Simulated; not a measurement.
Intended: Cl3NbO, charge +1, doublet (typed; the unrestricted solution is spin-contaminated), geometry from GFN2-xTB (such geometries of metal compounds can be far from the true shape) (the multiplicity is a formal guess) (all electrons, no relativity), HF/3-21G.

The program was given this input:
Input:
```yaml
crystal:
  periodic: [false, false, false]
  atoms:
    - {symbol: Nb, position_ang: [0.22680834, -0.09827108, -0.11989191]}
    - {symbol: O, position_ang: [1.62138684, -0.70251135, -0.85707240]}
    - {symbol: Cl, position_ang: [0.69312507, 0.90534570, 1.78114653]}
    - {symbol: Cl, position_ang: [-0.79196505, 1.36656907, -1.40635576]}
    - {symbol: Cl, position_ang: [-1.21117395, -1.70431448, 0.31768849]}
basis:
  gaussian:
    orbitals: 3-21G.json
hamiltonian:
  xc: hf
total_charge: 1
magnetization: {spin_polarized: true, initial_magnetization: 1}
accuracy: tight
```
The basis file holds 3-21G in the JSON format of the Basis Set Exchange.

Output, abridged:

```
Error: YAML parse error: error: line 16 column 1: unknown variant `tight`, expected one of low, medium, high
  --> <input>:16:1
   |
14 | total_charge: 1
15 | magnetization: {spin_polarized: true, initial_magnetization: 1}
16 | accuracy: tight
   | ^ unknown variant `tight`, expected one of low, medium, high
```

Q: Why isn't this the intended calculation, and what should change?

A: accuracy has a value that isn't offered. The program stops before any SCF cycle: `Error: YAML parse error: error: line 16 column 1: unknown variant 'tight', expected one of low, medium, high`. Mend: low, medium or high.
```diff
 magnetization: {spin_polarized: true, initial_magnetization: 1}
-accuracy: tight
```
The mended run converges to -5181.88989 Eh.
